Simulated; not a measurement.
Born–Oppenheimer molecular dynamics of CH7BClN (11 atoms, charge 0, multiplicity 1). It starts at the highest image of a converged band. Of that band: The profile has 3 maxima (images 1, 3, 5) with wells between them (images 2, 4): this band takes more than one step, which may be the mechanism or a detour left from its start path. Neighbouring images differ by up to 1.8 eV, so the band resolves the path poorly. A vibrational analysis at the climbing image gives one clearly imaginary mode, 1221i cm⁻¹: a first-order saddle point.

These are results of an electronic-structure code, RKS PBE-D4/6-31G*, not measurements.

```
ensemble                      : NVE (velocity Verlet)
time step                     : 0.5 fs
steps asked                   : 200
starting velocities drawn for : 300 K
seed                          : 9734
```

Frames 1 fs apart, positions in Å, forces in eV/Å.

Velocities at 75 fs (Å/ps):

```
B 11.05 -4.17 -5.53
H -46.73 65.38 -1.81
H 5.96 -19.30 -32.95
Cl -3.69 2.52 0.43
N 13.58 -8.86 1.66
H 28.62 0.44 -28.05
C -1.21 -2.96 5.90
H -28.09 25.63 -23.58
H -16.94 -6.23 25.85
H -13.02 -20.04 8.02
H -92.64 68.60 3.36
```

```xyz
11
Properties=species:S:1:pos:R:3:forces:R:3 time_fs=75 energy_less_start_eV=-1.387 T=1493
B 0.439 -0.724 0.053 0.41 1.15 1.08
H -5.295 4.399 0.824 0.65 0.19 -0.21
H 1.215 0.090 0.598 -0.29 -0.82 -0.58
Cl -0.495 -0.137 -1.351 0.09 -0.14 -0.18
N 0.082 -1.925 0.665 -0.47 -0.31 0.22
H -0.783 -2.330 0.256 0.65 -0.24 0.43
C 0.472 -2.419 2.018 1.67 -0.71 -1.86
H -0.365 -2.353 2.653 -1.46 -0.06 1.21
H 0.855 -3.510 1.995 -0.46 1.39 -0.05
H 1.262 -1.759 2.434 -0.13 -0.25 -0.28
H -5.966 4.208 1.043 -0.65 -0.19 0.21
11
Properties=species:S:1:pos:R:3:forces:R:3 time_fs=76 energy_less_start_eV=-1.425 T=1525
B 0.450 -0.728 0.048 0.06 0.62 0.93
H -5.340 4.465 0.822 -0.80 -0.21 0.25
H 1.220 0.068 0.562 0.04 -0.45 -0.30
Cl -0.499 -0.134 -1.351 0.12 -0.20 -0.11
N 0.096 -1.935 0.667 -0.11 0.13 -0.12
H -0.752 -2.331 0.231 0.38 -0.43 0.47
C 0.471 -2.422 2.023 0.54 -0.83 -1.64
H -0.400 -2.328 2.635 -0.90 -0.14 0.93
H 0.836 -3.510 2.021 -0.41 1.18 -0.09
H 1.249 -1.779 2.441 0.27 0.13 -0.06
H -6.060 4.276 1.047 0.80 0.21 -0.25
11
Properties=species:S:1:pos:R:3:forces:R:3 time_fs=77 energy_less_start_eV=-1.397 T=1502
B 0.462 -0.731 0.044 -0.44 -0.04 0.69
H -5.393 4.529 0.822 -1.56 -0.38 0.47
H 1.225 0.040 0.524 0.50 0.05 0.04
Cl -0.502 -0.132 -1.351 0.16 -0.27 -0.04
N 0.109 -1.943 0.668 0.31 0.57 -0.37
H -0.717 -2.336 0.209 0.04 -0.63 0.43
C 0.471 -2.426 2.027 -0.98 -0.55 -1.22
H -0.443 -2.304 2.625 0.04 -0.28 0.44
H 0.813 -3.499 2.045 -0.26 0.65 -0.14
H 1.238 -1.799 2.448 0.63 0.50 0.16
H -6.147 4.346 1.048 1.56 0.38 -0.47
11
Properties=species:S:1:pos:R:3:forces:R:3 time_fs=78 energy_less_start_eV=-1.341 T=1454
B 0.472 -0.735 0.040 -0.96 -0.69 0.42
H -5.460 4.589 0.826 -1.57 -0.35 0.45
H 1.235 0.014 0.486 0.98 0.56 0.37
Cl -0.506 -0.130 -1.350 0.21 -0.34 0.05
N 0.123 -1.952 0.670 0.66 0.93 -0.54
H -0.681 -2.347 0.192 -0.27 -0.79 0.35
C 0.470 -2.430 2.030 -2.24 0.18 -0.80
H -0.485 -2.283 2.620 0.90 -0.41 0.04
H 0.787 -3.481 2.069 -0.05 -0.15 -0.17
H 1.233 -1.814 2.455 0.77 0.68 0.28
H -6.219 4.420 1.046 1.57 0.35 -0.45
11
Properties=species:S:1:pos:R:3:forces:R:3 time_fs=79 energy_less_start_eV=-1.300 T=1419
B 0.482 -0.738 0.037 -1.32 -1.10 0.22
H -5.542 4.646 0.835 -0.80 -0.17 0.22
H 1.255 -0.007 0.451 1.29 0.89 0.57
Cl -0.509 -0.127 -1.350 0.26 -0.40 0.14
N 0.137 -1.960 0.671 0.81 1.12 -0.69
H -0.648 -2.365 0.177 -0.42 -0.83 0.31
C 0.467 -2.435 2.032 -2.86 1.20 -0.42
H -0.519 -2.266 2.616 1.46 -0.49 -0.20
H 0.761 -3.465 2.091 0.17 -1.00 -0.18
H 1.236 -1.822 2.466 0.61 0.61 0.24
H -6.277 4.497 1.038 0.80 0.16 -0.22
11
Properties=species:S:1:pos:R:3:forces:R:3 time_fs=80 energy_less_start_eV=-1.274 T=1396
B 0.491 -0.743 0.034 -1.32 -1.12 0.17
H -5.631 4.702 0.845 0.69 0.12 -0.18
H 1.286 -0.020 0.422 1.24 0.87 0.57
Cl -0.513 -0.125 -1.350 0.32 -0.46 0.23
N 0.151 -1.967 0.671 0.69 1.10 -0.88
H -0.619 -2.392 0.167 -0.36 -0.73 0.35
C 0.462 -2.438 2.034 -2.78 2.03 -0.07
H -0.540 -2.253 2.610 1.68 -0.51 -0.27
H 0.737 -3.458 2.111 0.31 -1.51 -0.18
H 1.244 -1.825 2.478 0.23 0.33 0.05
H -6.327 4.575 1.030 -0.69 -0.13 0.18
11
Properties=species:S:1:pos:R:3:forces:R:3 time_fs=81 energy_less_start_eV=-1.270 T=1394
B 0.499 -0.749 0.031 -0.94 -0.77 0.24
H -5.713 4.759 0.854 2.03 0.32 -0.51
H 1.329 -0.025 0.399 0.81 0.52 0.41
Cl -0.516 -0.123 -1.349 0.38 -0.51 0.32
N 0.167 -1.973 0.671 0.37 0.89 -1.08
H -0.594 -2.425 0.159 -0.15 -0.49 0.47
C 0.455 -2.439 2.036 -2.12 2.22 0.22
H -0.544 -2.245 2.601 1.56 -0.46 -0.20
H 0.716 -3.466 2.129 0.30 -1.39 -0.21
H 1.254 -1.825 2.492 -0.21 -0.01 -0.17
H -6.384 4.652 1.022 -2.03 -0.32 0.51
11
Properties=species:S:1:pos:R:3:forces:R:3 time_fs=82 energy_less_start_eV=-1.344 T=1456
B 0.506 -0.755 0.029 -0.37 -0.23 0.31
H -5.777 4.818 0.859 1.72 0.23 -0.40
H 1.380 -0.025 0.379 0.18 0.04 0.20
Cl -0.520 -0.121 -1.349 0.44 -0.56 0.42
N 0.182 -1.979 0.670 -0.02 0.56 -1.24
H -0.569 -2.463 0.156 0.10 -0.19 0.57
C 0.446 -2.439 2.038 -1.07 1.72 0.37
H -0.534 -2.242 2.591 1.12 -0.33 0.01
H 0.697 -3.486 2.145 0.18 -0.70 -0.30
H 1.263 -1.824 2.503 -0.55 -0.30 -0.35
H -6.459 4.727 1.019 -1.72 -0.23 0.40
11
Properties=species:S:1:pos:R:3:forces:R:3 time_fs=83 energy_less_start_eV=-1.389 T=1493
B 0.512 -0.762 0.026 0.18 0.29 0.33
H -5.826 4.880 0.859 0.13 0.01 -0.03
H 1.433 -0.025 0.361 -0.44 -0.40 0.03
Cl -0.523 -0.119 -1.348 0.51 -0.61 0.50
N 0.197 -1.984 0.669 -0.37 0.19 -1.28
H -0.544 -2.503 0.158 0.28 0.12 0.60
C 0.436 -2.438 2.041 0.21 0.85 0.28
H -0.514 -2.241 2.580 0.33 -0.13 0.36
H 0.680 -3.513 2.159 0.03 0.16 -0.39
H 1.266 -1.827 2.511 -0.73 -0.47 -0.44
H -6.550 4.799 1.020 -0.13 -0.01 0.03
11
Properties=species:S:1:pos:R:3:forces:R:3 time_fs=84 energy_less_start_eV=-1.302 T=1420
B 0.519 -0.768 0.024 0.59 0.68 0.26
H -5.873 4.942 0.859 -1.19 -0.11 0.25
H 1.481 -0.028 0.343 -0.91 -0.69 -0.06
Cl -0.526 -0.118 -1.347 0.58 -0.65 0.59
N 0.212 -1.989 0.666 -0.62 -0.14 -1.16
H -0.516 -2.541 0.166 0.32 0.35 0.52
C 0.427 -2.436 2.043 1.47 -0.04 -0.06
H -0.490 -2.242 2.574 -0.66 0.12 0.80
H 0.664 -3.539 2.168 -0.07 0.87 -0.47
H 1.262 -1.834 2.515 -0.70 -0.50 -0.42
H -6.643 4.871 1.022 1.19 0.11 -0.25
11
Properties=species:S:1:pos:R:3:forces:R:3 time_fs=85 energy_less_start_eV=-1.185 T=1321
B 0.526 -0.774 0.022 0.82 0.91 0.13
H -5.931 5.003 0.862 -1.72 -0.13 0.34
H 1.521 -0.038 0.325 -1.21 -0.83 -0.09
Cl -0.529 -0.116 -1.346 0.64 -0.69 0.66
N 0.227 -1.994 0.663 -0.72 -0.35 -0.89
H -0.485 -2.577 0.179 0.23 0.47 0.33
C 0.418 -2.433 2.045 2.32 -0.75 -0.48
H -0.472 -2.242 2.574 -1.49 0.34 1.13
H 0.646 -3.556 2.174 -0.11 1.29 -0.50
H 1.252 -1.846 2.515 -0.48 -0.38 -0.29
H -6.724 4.944 1.021 1.72 0.13 -0.34
11
Properties=species:S:1:pos:R:3:forces:R:3 time_fs=86 energy_less_start_eV=-1.164 T=1303
B 0.534 -0.779 0.020 0.86 0.97 -0.03
H -6.004 5.063 0.868 -1.46 -0.08 0.28
H 1.549 -0.055 0.307 -1.32 -0.82 -0.06
Cl -0.531 -0.115 -1.345 0.71 -0.72 0.72
N 0.241 -2.000 0.659 -0.71 -0.44 -0.53
H -0.453 -2.608 0.195 0.00 0.47 0.04
C 0.412 -2.432 2.047 2.30 -1.12 -0.69
H -0.469 -2.239 2.586 -1.68 0.41 1.10
H 0.628 -3.561 2.174 -0.09 1.38 -0.49
H 1.237 -1.861 2.513 -0.08 -0.14 -0.06
H -6.790 5.018 1.016 1.46 0.08 -0.28
```

Of the whole run (100 fs, mean temperature of the second half 1391 K): The conserved energy stayed within 0.38 meV per atom of its start (net change 0.17 meV per atom), so the integration is sound. The kinetic energy rose, since the run started high on the potential surface and went downhill. It ends in pieces (CH5BClN + H2), so much of that is their flight and rotation, not heat. A run of 0.1 ps of so small a system gives no equilibrium averages. The orbitals stay closed-shell, which can raise the energy where a bond breaks towards radicals; this wasn't checked here.

The run took 8.2 min on 1 thread of Arm Neoverse V1, on a shared host, peak memory 0.13 GiB.
